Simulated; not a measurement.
Results at the PBE0-D4/def2-TZVP geometry: size of the dipole moment (PBE/def2-TZVPP) 0.51 D; zero-point energy (PBE0-D4/def2-TZVP) 37.8 kJ/mol; ideal-gas entropy at 298 K and 1 bar (rigid rotor, harmonic PBE0-D4/def2-TZVP) 194 J/(mol·K).

**Question.** Which molecule gave them?
A. `C[CH2][In][OH]`•
B. `[GeH3]`•
C. `[BH2]`•
D. `N#[C][Ge]([F])[F]`•

**Answer.** C. The others give `N#[C][Ge]([F])[F]`•: 2.44, 32.2, 337; `[GeH3]`•: 0.03, 52.7, 230; `C[CH2][In][OH]`•: 1.45, 200.0, 365.

Wall times of runs on species here: PBE0-D4/def2-TZVP vibrational analysis (4 runs), 1.7 s to 3 min each. They ran on 2 to 4 threads of AMD EPYC 7R13 or Intel Xeon Platinum 8488C (where recorded). Some shared hosts; development build.
